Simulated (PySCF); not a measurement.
Work out the structure from these simulated measurements.

Formula: C2H4B2Cl2F2.

| Quantity | Value |
| --- | --- |
| XPS | B1s 198.5, B1s 199.4, Cl2p3/2 206.7 (×2), C1s 291.0, C1s 291.1, F1s 693.4 (×2), Cl1s 2829.3 (×2) eV [ΔSCF SCAN, pcX-2 on the ionised atom, pcseg-1 elsewhere, spin-free X2C, 2p3/2 from a spin–orbit splitting computed afterwards within the 2p shell] |
| Triplet | lowest triplet excitation (Tamm–Dancoff): 5.86 eV [TDA wB97X-D/def2-SVPD] |
| 13C NMR | chemical shifts (computed TMS as zero) by class: 27.8 (1 C), 11.7 (1 C) ppm [GIAO KT2/pcSseg-2] |
| NMR, other nuclei | isotropic shieldings of nuclei other than C and H, by class: 35 (1 B), 72 (1 B), 235 (2 F), 656 (2 Cl) ppm [GIAO KT2/pcSseg-2] |
| Rotational structure | rotational constants A, B, C: 2.580, 0.748, 0.667 GHz [PBE0-D3(BJ)/def2-SVP] |
| Dipole | 2.30 D [wB97X-D/def2-SVPD] |
| Valence photoelectron | vertical ionisation energy: 11.45 eV [ΔSCF wB97X-D/def2-SVPD] |

The electronic properties come from PySCF, for the isolated species, density fitting. Levels stand in brackets. The structure is a single PBE0-D3(BJ)/def2-SVP conformer in the gas phase; no vibrational or solvent corrections. NMR values are class means; diastereotopic atoms form classes of their own.

Problem. What is the compound? Reason from the data.

Solution. Numbering: `[F:1][B:2]([F:3])[CH2:4][CH2:5][B:6]([Cl:7])[Cl:8]`. 2 carbons fall into 2 classes; from least to most shielded: sp3 carbon bound to boron [C5] (27.8 ppm), sp3 carbon bound to boron [C4] (11.7 ppm). The other shieldings belong to: 35 ppm, three-coordinate boron [B6]; 72 ppm, three-coordinate boron [B2]; 235 ppm, boron-bound fluorine [F1/F3]; 656 ppm, chlorine bonded to B [Cl7/Cl8]. The core levels belong to: B1s 198.5 eV, three-coordinate boron [B6]; B1s 199.4 eV, three-coordinate boron [B2]; Cl2p3/2 206.7 eV, chlorine bonded to B [Cl7/Cl8]; C1s 291.0 eV, sp3 carbon bound to boron [C4]; C1s 291.1 eV, sp3 carbon bound to boron [C5]; F1s 693.4 eV, boron-bound fluorine [F1/F3]; Cl1s 2829.3 eV, chlorine bonded to B [Cl7/Cl8]. One atom of each topological class was ionised and stands for its class. The first electron is taken from the HOMO, whose largest Löwdin shares are 0.58 on a chlorine bonded to B, 0.10 on an sp3 carbon bound to boron, 0.10 on a three-coordinate boron and 0.09 on a chlorine bonded to B. The optimised geometry has point group C1 and is an asymmetric top. Structure: `FB(F)CCB(Cl)Cl`. The assignments are read from this structure; whether some other isomer fits the data as well wasn't checked.

The values belong to the conformer `[F:1][B:2]([F:3])[CH2:4][CH2:5][B:6]([Cl:7])[Cl:8]`: F1–B2–C4–C5 -150°, B2–C4–C5–B6 61°, C4–C5–B6–Cl7 -15°.

Timing: 4 timed runs behind this (inputs of 12 atoms) took 71 s to 4.1 min of wall time each, on one thread of Arm Neoverse V2. For example: KT2/pcSseg-2 NMR shielding, 71 s; PBE0-D3(BJ)/def2-SVP geometry optimisation, 85 s; TDDFT wB97X-D/def2-SVPD, 4.1 min. Each time covers all that its run computed. The hosts were shared with other jobs, which can slow a run.
